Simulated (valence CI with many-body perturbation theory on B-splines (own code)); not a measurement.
## Rn LIV: electric-dipole lines

Computed by configuration interaction combined with many-body perturbation theory (CI+MBPT): five valence electrons over a frozen Dirac-Fock core [Ar] 3d10, radial functions for each j: 9 s, 9 p, 8 d, 6 f, 3 g, 1 h, with the one-electron correlation potential Σ1 (screened to all orders), the two-electron term Σ2, the three-electron term Σ3, Breit, model QED; selected single and double excitations, second order for the rest (own B-spline code, finite nucleus).

The last digits are not significant, and no measured levels were compared; by estimate large intervals hold to a few tenths of a per cent, small ones and those within an open d or f shell to about a per cent. Among the levels kept, up to 350 cm⁻¹ of a level comes from second order outside the variational space, and about a tenth of that is noise between levels of different J, which matters for small intervals.

Lines 151 to 200 of 208 in falling wavelength, among levels below 635.65 eV, chosen from the strongest by gf and those to the six lowest levels. Wavelengths and rates use the calculated energies. Electric multipoles are in the length gauge, E1 and E2 with the static RPA response of the core. Weak lines are less certain than strong ones. Lines between different terms over intervals too small for the method are left out, as are lines whose strength nearly cancels. The highest levels of a list are the least certain.

Levels are named by their leading jj configuration (3d3/2^4 stands for four electrons in 3d with j = 3/2), which in mixed levels can hold well under half, so a name can repeat and another be missing. Letters in brackets count levels of one name in rising energy.

```
λ vac (nm)                               Upper                       Lower   A (s⁻¹)  log gf  Branch %
     3.698  (4s 4p1/2^2 4p3/2 4d3/2) J=3/2 [a]  (4s^2 4p1/2^2 4d3/2) J=3/2  4.35e+10   -1.45      32.1
     3.695  (4s 4p1/2^2 4p3/2 4d3/2) J=1/2 [a]  (4s^2 4p1/2^2 4d3/2) J=3/2  1.75e+09   -3.14       3.0
     3.690  (4s 4p1/2^2 4p3/2 4d5/2) J=5/2 [a]  (4s^2 4p1/2^2 4d5/2) J=5/2  2.58e+11   -0.50      40.6
     3.672          (4s 4p1/2^2 4p3/2^2) J=5/2  (4s^2 4p1/2^2 4p3/2) J=3/2  3.97e+11   -0.32      91.5
     3.670        (4s 4p1/2 4p3/2^3) J=3/2 [a]  (4s^2 4p1/2 4p3/2^2) J=5/2  5.45e+10   -1.36       4.0
     3.616  (4s 4p1/2^2 4p3/2 4d5/2) J=7/2 [a]  (4s^2 4p1/2^2 4d5/2) J=5/2  7.47e+10   -0.93      11.6
     3.610  (4s 4p1/2^2 4p3/2 4d5/2) J=3/2 [a]  (4s^2 4p1/2^2 4d5/2) J=5/2  1.58e+11   -0.91      31.1
     3.599        (4s 4p1/2 4p3/2^3) J=3/2 [a]  (4s^2 4p1/2 4p3/2^2) J=3/2  1.28e+12    0.00      93.7
     3.557            (4s 4p1/2 4p3/2^3) J=5/2  (4s^2 4p1/2 4p3/2^2) J=5/2  1.34e+12    0.18      96.3
     3.528  (4s 4p1/2^2 4p3/2 4d5/2) J=7/2 [b]  (4s^2 4p1/2^2 4d5/2) J=5/2  1.08e+12    0.21      69.0
     3.521  (4s 4p1/2^2 4p3/2 4d3/2) J=3/2 [b]  (4s^2 4p1/2^2 4d3/2) J=3/2  8.19e+11   -0.22      88.1
     3.511            (4s 4p1/2 4p3/2^3) J=1/2  (4s^2 4p1/2 4p3/2^2) J=1/2  1.35e+12   -0.30      43.8
     3.498        (4s 4p1/2 4p3/2^3) J=3/2 [b]  (4s^2 4p1/2 4p3/2^2) J=1/2  6.76e+11   -0.30      22.4
     3.495          (4s^2 4p1/2 4d3/2^2) J=5/2  (4s^2 4p1/2^2 4d5/2) J=5/2  4.72e+08   -3.29       0.0
     3.490            (4s 4p1/2 4p3/2^3) J=5/2  (4s^2 4p1/2 4p3/2^2) J=3/2  2.33e+10   -1.59       1.7
     3.478          (4s 4p1/2^2 4p3/2^2) J=1/2  (4s^2 4p1/2^2 4p3/2) J=3/2  8.60e+11   -0.51      94.6
     3.459          (4s 4p1/2^2 4p3/2^2) J=3/2  (4s^2 4p1/2^2 4p3/2) J=3/2  1.64e+12    0.07      95.5
     3.442  (4s 4p1/2^2 4p3/2 4d5/2) J=3/2 [b]  (4s^2 4p1/2^2 4d5/2) J=5/2  1.02e+12   -0.14      62.6
     3.440  (4s 4p1/2^2 4p3/2 4d3/2) J=1/2 [b]  (4s^2 4p1/2^2 4d3/2) J=3/2  1.46e+12   -0.29      92.6
     3.438  (4s 4p1/2^2 4p3/2 4d3/2) J=5/2 [b]  (4s^2 4p1/2^2 4d3/2) J=3/2  1.95e+12    0.32      95.6
     3.415        (4s 4p1/2 4p3/2^3) J=3/2 [b]  (4s^2 4p1/2 4p3/2^2) J=5/2  2.29e+12    0.21      76.1
     3.414  (4s 4p1/2^2 4p3/2 4d5/2) J=5/2 [b]  (4s^2 4p1/2^2 4d5/2) J=5/2  8.94e+11   -0.03      46.5
     3.366            (4s 4p1/2 4p3/2^3) J=1/2  (4s^2 4p1/2 4p3/2^2) J=3/2  1.68e+12   -0.24      54.5
     3.354        (4s 4p1/2 4p3/2^3) J=3/2 [b]  (4s^2 4p1/2 4p3/2^2) J=3/2  1.06e+10   -2.15       0.4
     3.246          (4s^2 4p1/2 4d3/2^2) J=3/2  (4s^2 4p1/2^2 4d5/2) J=5/2  8.43e+09   -2.27       0.1
     3.184  (4s 4p1/2^2 4p3/2 4d5/2) J=5/2 [a]  (4s^2 4p1/2^2 4d3/2) J=3/2  6.39e+08   -3.23       0.1
     3.125  (4s 4p1/2^2 4p3/2 4d5/2) J=3/2 [a]  (4s^2 4p1/2^2 4d3/2) J=3/2  1.60e+10   -2.03       3.1
     3.077  (4s^2 4p1/2 4p3/2 4d3/2) J=5/2 [a]  (4s^2 4p1/2^2 4p3/2) J=3/2  4.36e+09   -2.43      20.4
     3.070  (4s^2 4p1/2 4p3/2 4d3/2) J=3/2 [a]  (4s^2 4p1/2^2 4p3/2) J=3/2  1.65e+11   -1.03      81.7
     3.069  (4s^2 4p1/2 4p3/2 4d3/2) J=1/2 [a]  (4s^2 4p1/2^2 4p3/2) J=3/2  3.00e+09   -3.07      13.4
     3.038          (4s^2 4p1/2 4d3/2^2) J=5/2  (4s^2 4p1/2^2 4d3/2) J=3/2  1.56e+12    0.11      96.7
     3.022      (4s 4p1/2^2 4p3/2 4d5/2) J=1/2  (4s^2 4p1/2^2 4d3/2) J=3/2  9.52e+09   -2.58       1.4
     3.011          (4s^2 4p3/2^2 4d3/2) J=3/2  (4s^2 4p1/2 4p3/2^2) J=1/2  2.79e+11   -0.82       6.5
     2.999          (4s^2 4p3/2^2 4d3/2) J=1/2  (4s^2 4p1/2 4p3/2^2) J=1/2  6.97e+10   -1.73       1.7
     2.998  (4s 4p1/2^2 4p3/2 4d5/2) J=3/2 [b]  (4s^2 4p1/2^2 4d3/2) J=3/2  6.23e+08   -3.47       0.0
     2.977  (4s 4p1/2^2 4p3/2 4d5/2) J=5/2 [b]  (4s^2 4p1/2^2 4d3/2) J=3/2  1.05e+10   -2.08       0.5
     2.949          (4s^2 4p3/2^2 4d3/2) J=3/2  (4s^2 4p1/2 4p3/2^2) J=5/2  1.08e+12   -0.25      25.0
     2.943          (4s^2 4p3/2^2 4d3/2) J=5/2  (4s^2 4p1/2 4p3/2^2) J=5/2  2.02e+12    0.20      58.7
     2.903          (4s^2 4p3/2^2 4d3/2) J=3/2  (4s^2 4p1/2 4p3/2^2) J=3/2  2.96e+12    0.18      68.5
     2.897          (4s^2 4p3/2^2 4d3/2) J=5/2  (4s^2 4p1/2 4p3/2^2) J=3/2  1.42e+12    0.03      41.2
     2.896  (4s^2 4p1/2 4p3/2 4d3/2) J=5/2 [b]  (4s^2 4p1/2^2 4p3/2) J=3/2  4.12e+12    0.49      99.9
     2.892          (4s^2 4p3/2^2 4d3/2) J=1/2  (4s^2 4p1/2 4p3/2^2) J=3/2  3.94e+12    0.00      97.8
     2.884          (4s^2 4p1/2 4d3/2^2) J=1/2  (4s^2 4p1/2^2 4d3/2) J=3/2  3.65e+12   -0.04      98.3
     2.881  (4s^2 4p1/2 4p3/2 4d3/2) J=3/2 [b]  (4s^2 4p1/2^2 4p3/2) J=3/2  5.55e+12    0.44      99.9
     2.873  (4s^2 4p1/2 4p3/2 4d3/2) J=1/2 [b]  (4s^2 4p1/2^2 4p3/2) J=3/2  4.50e+12    0.05      99.4
     2.848          (4s^2 4p1/2 4d3/2^2) J=3/2  (4s^2 4p1/2^2 4d3/2) J=3/2  6.96e+12    0.53      99.2
     2.724  (4s^2 4p1/2 4p3/2 4d5/2) J=3/2 [a]  (4s^2 4p1/2^2 4p3/2) J=3/2  3.03e+05   -6.87       0.0
     2.709  (4s^2 4p1/2 4p3/2 4d5/2) J=5/2 [a]  (4s^2 4p1/2^2 4p3/2) J=3/2  3.21e+10   -1.67       9.9
     2.632  (4s^2 4p1/2 4p3/2 4d5/2) J=5/2 [b]  (4s^2 4p1/2^2 4p3/2) J=3/2  3.57e+10   -1.65       2.6
     2.608  (4s^2 4p1/2 4p3/2 4d5/2) J=3/2 [b]  (4s^2 4p1/2^2 4p3/2) J=3/2  3.35e+10   -1.86       5.1
```

(1) How does gf follow from A for the line at 3.077 nm?

Results:

(1) gf = 1.4992 × (2J+1)_upper × A / σ², with σ = 3249786 cm⁻¹ and 2J+1 = 6: gf = 0.00371.

Time and hardware: the calculation behind this took 3.8 min of wall time on one thread of Arm Neoverse V1. The host was shared with other jobs, which can slow a run.
